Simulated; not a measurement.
Starting geometry of a relaxation: C3H8Si (intended: SMILES C/C=C\[SiH3]), flat 2D drawing with 0.05 A of noise.

```xyz
12

C     -1.6458    -0.3908    -0.0736
C     -0.7764     1.0381    -0.0175
C      0.7970     0.9014     0.0779
Si     1.5536    -0.3849     0.0493
H     -2.6466     0.1673    -0.0302
H     -0.7838    -1.0869    -0.0120
H     -2.0860    -1.4603    -0.0396
H     -1.2988     1.8534    -0.0540
H      1.3229     1.9562     0.0870
H      0.4279    -1.2499     0.0047
H      2.8450     0.3324    -0.0177
H      2.2910    -1.6760     0.0257
```
Charge 0, spin multiplicity 1.

Level of theory: PBE0/def2-TZVP, restricted.

After 30 energy evaluations the energy has fallen by 214.9 kcal/mol and it ends as a complex of C3H6Si + H2 (closest contact C1···H6 3.0 Å), SMILES C=CC=[SiH2].[H][H]. Against the intended bonding: No longer counted as bonds: C1–H6 (1.11 → 3.00 Å), Si4–H10 (1.42 → 3.93 Å). Newly counted as bonds: H6–H10 (1.22 → 0.75 Å). The end point (C1): minimum of the loosely bound pieces.

Final geometry:
```xyz
12

C     -1.5627     0.0762     0.6146
C     -0.8118     0.9195    -0.1012
C      0.6124     1.1391     0.0328
Si     1.8210     0.0185     0.5144
H     -2.6198    -0.0426     0.4110
H     -0.5307    -1.8649    -1.4323
H     -1.1478    -0.5008     1.4349
H     -1.3110     1.5153    -0.8645
H      0.9786     2.1141    -0.2829
H     -0.2054    -2.4221    -1.8103
H      3.2334     0.4375     0.6185
H      1.5437    -1.3896     0.8649
```

Another start of this set ends 55.6 kcal/mol lower at this level (the intended structure, SMILES C/C=C\[SiH3]; Cs). Distances between the pieces and their soft modes are only loosely converged. Bonds are judged by distance (1.2 times the sum of covalent radii, 1.32 for bridging hydrogen, 1.5 where pieces are held stiffly; atoms across a flat four-ring of two O, N, S or halogen bridges, and doubly bridged s-block atoms, are not joined).
